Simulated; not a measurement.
Input (PBE0/def2-QZVPP): A basis named .json is the Basis Set Exchange file of that set.

Input:
```yaml
crystal:
  periodic: [false, false, false]
  atoms:
    - {symbol: C, position_ang: [1.56741911, 0.19226190, -0.24238186]}
    - {symbol: C, position_ang: [0.25541148, 0.08046390, 0.08999925]}
    - {symbol: C, position_ang: [-0.91196046, 0.43794183, 0.72246319]}
    - {symbol: C, position_ang: [-0.97167878, -0.65593163, -0.33290280]}
    - {symbol: H, position_ang: [2.04624097, -0.53299267, -0.89217095]}
    - {symbol: H, position_ang: [2.19702805, 0.97552997, 0.17314871]}
    - {symbol: H, position_ang: [-1.42213992, 1.39605464, 0.69285021]}
    - {symbol: H, position_ang: [-1.16542224, -1.69042698, -0.02450359]}
    - {symbol: H, position_ang: [-1.29085491, -0.47658087, -1.37239106]}
basis:
  gaussian:
    orbitals: def2-QZVPP.json
hamiltonian:
  xc: {name: PBE0}
total_charge: -1
```

Output:

```
WARN dft: RAYON_NUM_THREADS=4 ignored (pool sized by the plan → 4); use --threads N
Functional definition: PBE0
integrals: 0.28 GiB planned
998 factors; their error is unknown
mean field: 2.83 GiB planned
mean field evaluation 1: about -4218.2674 eV, gradient 4.4e1 eV
mean field evaluation 2: about -4214.8813 eV, gradient 5.5e1 eV
mean field evaluation 4: about -4223.1341 eV, gradient 4.1e0 eV
mean field evaluation 8: about -4223.1702 eV, gradient 3.3e-1 eV
mean field evaluation 16: about -4223.1704 eV, gradient 3.5e-5 eV
mean field -4223.17036637 eV, -155.1986483964 hartree, gradient 3.5e-5 eV, S^2 0.000000; 0 other end points of the search recorded, 0 dependent functions left out
reference -4223.17040297 eV, -155.1986497413 hartree; 15, 15 occupied and 363, 363 virtual orbitals, 998 factors
Total energy: -4223.17040297 eV, -155.1986497413 hartree
```
